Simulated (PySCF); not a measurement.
**Telling isomers of C$_{6}$H$_{11}$NOSi apart by NMR**

- σ from GIAO-PBE0/pcSseg-1
- coordinates at the GFN2-xTB level
- code: PySCF 2.14.0 with density-fitted response routines
- one computed conformer, averaged over atoms made equivalent by symmetry, fast rotation or ring inversion, isolated molecule, relativity neglected

Shifts are taken against calculated references (same method and geometry level): ¹H (σ = 31.72 ppm), ¹³C (σ = 186.93 ppm) vs TMS. Where no couplings were computed, multiplicities follow the n + 1 count of equivalent neighbours, and m marks all less simple cases (inequivalent or close neighbours, rings, F or P nearby). Shifts are as computed. Against solution values, carbons near 30 ppm lie about +3 ppm off and those near 130 ppm about +5 ppm. Of 1211 compounds with measured shifts, 218 miss one by over three times the rms of a fit or turn the order of signals round; such compounds aren't used in these exercises.

(1) Tabulate the signals of `C[SiH2]C/C=C/OCC#N`, `CC(C)O[SiH2]/C=C/C#N`, `O=C=N[SiH]1CCCCC1` and their relative energies.

(2) What is the quickest way to tell CC(C)O[SiH2]/C=C/C#N from O=C=N[SiH]1CCCCC1?

(3) What is the quickest way to tell C[SiH2]C/C=C/OCC#N from O=C=N[SiH]1CCCCC1?

(4) What is the quickest way to tell C[SiH2]C/C=C/OCC#N from CC(C)O[SiH2]/C=C/C#N?

Answers

(1) 
```tsv
SMILES	carbon types	δC	δH	E rel. (kcal/mol)
C[SiH2]C/C=C/OCC#N	1×C 2×CH 2×CH2 1×CH3	152.3, 119.6, 103.2, 53.5, 15.5, -9.7	6.57 (d, 1H), 4.39 (m, 1H), 4.21 (s, 2H), 4.12 (m, 2H), 1.54 (m, 2H), 0.10 (t, 3H)	79.3
CC(C)O[SiH2]/C=C/C#N	1×C 3×CH 2×CH3	159.5, 124.3, 122.8, 70.0, 26.8	7.00 (m, 1H), 6.25 (d, 1H), 5.22 (d, 2H), 4.15 (sept, 1H), 1.31 (d, 6H)	50.3
O=C=N[SiH]1CCCCC1	1×C 5×CH2	129.6, 33.0, 27.8, 17.8	5.04 (m, 1H), 2.11 (m, 2H), 1.80 (m, 1H), 1.26 (m, 2H), 1.14 (m, 2H), 1.03 (m, 1H), 0.86 (m, 2H)	0.0
```

Energies are electronic energies at PBE0/pcSseg-1 on these geometries, without zero-point or thermal terms, each for the one conformer computed, which needn't be the lowest.

(2) Count the carbon signals: 5 against 4. The first has an alkene CH at 159.5 ppm, the second an sp3 CH2 in a ring at 33.0 ppm. Their most deshielded carbons lie at 159.5 and 129.6 ppm. In the proton spectra the most deshielded non-exchanging signals are 7.00 (m, 1H) and 5.04 (m, 1H).

(3) Count the carbon signals: 6 against 4. The first has an alkene carbon bearing oxygen (CH) at 152.3 ppm, the second an sp3 CH2 in a ring at 33.0 ppm. Their most deshielded carbons lie at 152.3 and 129.6 ppm. In the proton spectra the most deshielded non-exchanging signals are 6.57 (d, 1H) and 5.04 (m, 1H).

(4) Count the carbon signals: 6 against 5. The first has an sp3 CH2 bonded to O, α to a nitrile at 53.5 ppm, the second a methyl carbon (CH3) at 26.8 ppm. Their most deshielded carbons lie at 152.3 and 159.5 ppm. In the proton spectra the most deshielded non-exchanging signals are 6.57 (d, 1H) and 7.00 (m, 1H).

Cost: 3 timed runs behind this (PBE0/pcSseg-1 NMR shielding; inputs of 20 atoms) needed 30 to 58 s of wall time each, on one thread of Arm Neoverse V2 or Intel Xeon 6975P-C (where recorded). Some hosts were shared, so the times are rough.
